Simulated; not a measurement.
Reaction (substitution at a C–Ge bond): `[CH3][GeH2][AlH][Cl]` + `O[CH2][ZnH]` → `CO[CH2][ZnH]` + `[Cl][AlH][GeH3]`

Isolated molecules relaxed with PBE0-D4/def2-TZVP; ΔE leaves out vibrations. CCSD(T)/CBS is the MP2 limit (def2-TZVPP, def2-QZVPP) plus CCSD(T) − MP2 in def2-TZVPP, frozen cores. Functionals use def2-TZVPP. B3LYP here is the variant with VWN-RPA as its local correlation; programs differ in this. For Ge outer-core shells are correlated without core-valence functions, which leaves a few kJ/mol of doubt a bond. Scalar relativity is left out up to krypton. One conformer a species, not always the lowest.

```csv
level,ΔE (kcal/mol),difference from CCSD(T)/CBS
PBE-D4,13.1,-0.4
r2SCAN-D4,12.7,-0.8
PBE0-D4,12.8,-0.7
B3LYP-D4,11.9,-1.6
ωB97X-V,11.5,-2.0
ωB97M-V,12.4,-1.1
B2PLYP,12.3,-1.2
PBE,12.9,-0.6
r2SCAN,12.7,-0.8
PBE0,12.6,-0.9
B3LYP,11.6,-1.9
HF/def2-TZVPP,9.3,-4.2
MP2/def2-TZVPP,14.2,0.7
SCS-MP2/def2-TZVPP,12.9,-0.6
CCSD/def2-TZVPP,12.5,-1.0
CCSD(T)/def2-TZVPP,12.7,-0.8
HF/def2-QZVPP,9.1,-4.4
MP2/def2-QZVPP,14.6,1.1
SCS-MP2/def2-QZVPP,13.2,-0.3
HF/CBS(def2),9.1,-4.4
MP2/CBS(def2),15.0,1.5
CCSD/CBS(def2),13.2,-0.3
CCSD(T)/CBS,13.5,0
```

Largest T1 diagnostic among the species: 0.014.

In def2-TZVPP, CCSD(T) changes the Hartree–Fock value by +3.4 kcal/mol (the triples alone add +0.3 kcal/mol) and MP2 by +4.9 kcal/mol.

Wall times of runs on species here (7 to 10 atoms): PBE-D4/def2-TZVPP single point (4 runs), 1.6 to 2.9 s each; PBE0-D4/def2-TZVP vibrational analysis (3 runs), 51 to 98 s each. They ran on 2 to 4 threads of various Arm Neoverse and Intel Xeon processors (where recorded). Some hosts were shared, so the times are rough. The program was a development build.
